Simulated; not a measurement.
`BC/C=C(/C)F` + NH₃ → `C/C(F)=C/N` + `BC`  (substitution at a C–C bond)

Gas-phase electronic energies from the program, PBE0-D4/def2-TZVP geometries. CBS: MP2 limit from def2 TZ/QZ plus the TZ coupled-cluster correction, frozen cores. This one scheme is used for every species. Double bonds are as drawn, so ΔE can hold a change between cis and trans. DFT in def2-TZVPP. One conformer a species, not always the lowest.

| species | ωB97M-V energy (Eh) |
| --- | --- |
| `BC/C=C(/C)F` | -281.88069 |
| NH₃ | -56.55141 |
| `C/C(F)=C/N` | -272.51237 |
| `BC` | -65.90998 |

**Question.** Work out ΔE.

**Answer.** ΔE = (-272.51237) + (-65.90998) − (-281.88069) − (-56.55141) = 0.00975 Eh = +25.6 kJ/mol. CCSD(T)/CBS gives +27.7 kJ/mol.

Largest T1 diagnostic among the species: 0.012.

In def2-TZVPP, CCSD(T) changes the Hartree–Fock value by +36.1 kJ/mol (the triples alone add +6.5 kJ/mol) and MP2 changes it by +46.4 kJ/mol. The D4 term adds +6.9 kJ/mol with B3LYP and +3.9 kJ/mol with PBE0; it sums over pairs of atoms, weighted by their polarisabilities, and B3LYP, whose exchange is more repulsive, gets the larger term.

B3LYP here is the variant with VWN-RPA as its local correlation; programs differ in this.

Wall-clock times of runs on species here (4 to 14 atoms): PBE0-D4/def2-TZVPP single point (4 runs), 0.46 to 3.2 s each; CCSD(T)/def2-TZVPP single point (4 runs), 1.6 s to 15 min each. They ran on 2 to 4 threads of various AMD EPYC, Arm Neoverse and Intel Xeon processors (where recorded). Some hosts were shared, and the program was a development build.
